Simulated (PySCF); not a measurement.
**Unknown compound**

Molecular formula: C$_{6}$H$_{7}$N$_{3}$. Simulated spectra:

$^{1}$H NMR (600 MHz, computed): δ 7.58 (s, 1H), 5.19 (d, 2H), 2.66 (s, 3H), 1.86 (t, 1H).

$^{13}$C{$^{1}$H} NMR (computed): δ 139.1, 138.0, 82.5, 81.7, 39.2, 11.1.

Computational details: GFN2-xTB geometry, PBE0/pcSseg-1 with gauge-including orbitals, in PySCF 2.14.0 with density-fitted response routines (non-relativistic, fast rotation and ring inversion assumed for equivalent nuclei, in vacuum, a single conformation).

Scale: $^{1}$H and $^{13}$C vs TMS (reference shieldings calculated alike).

Which of these isomers gave the spectra?
A. C#Cc1c(C)nnn1C
B. C=Cc1nncnc1C
C. C=Cc1ncc(C)nn1
D. C#CCn1nncc1C

## Answers

D. 

1. The formula gives 5 degrees of unsaturation (1 ring in the answer).
2. 6 carbon signals for 6 carbons: no two carbons are equivalent.
3. Carbon types of the structure: 2 × C, 2 × CH, 1 × CH2, 1 × CH3, which accounts for all hydrogens.
4. δC 139.1: substituted aromatic carbon next to a ring nitrogen.
5. δC 138.0: aromatic CH next to a ring nitrogen.
6. δC 82.5: alkyne carbon; sp carbons lie upfield of alkene carbons because the cylindrical π system leaves one tensor component strongly shielded.
7. δC 81.7: terminal alkyne carbon; the triple bond shields along its axis, which puts it between sp3 and sp2 carbons.
8. δH 2.66: hydrogen on a methyl carbon on an aromatic ring; benzylic-type position, deshielded by the ring.

The others: C=Cc1ncc(C)nn1 would give 5 signals for carbon-bound and other non-exchanging H, not 4; C#Cc1c(C)nnn1C would give 3 signals for carbon-bound and other non-exchanging H, not 4; C=Cc1nncnc1C would give 5 signals for carbon-bound and other non-exchanging H, not 4.

Shifts are as computed. Against solution values, carbons near 30 ppm lie about +3 ppm off and those near 130 ppm about +5 ppm. Of 1211 compounds with measured shifts, 218 miss one by over three times the rms of a fit or turn the order of signals round; such compounds aren't used in these exercises. Multiplicities follow the n + 1 count of equivalent neighbours, as no J values were calculated; m marks all less simple cases, F and P coupling included.

Run times: 4 timed runs behind this (PBE0/pcSseg-1 NMR shielding; inputs of 16 atoms) took 22 to 91 s of wall time each, on one thread of Arm Neoverse V2 (where recorded). Some hosts were shared, so the times are rough.
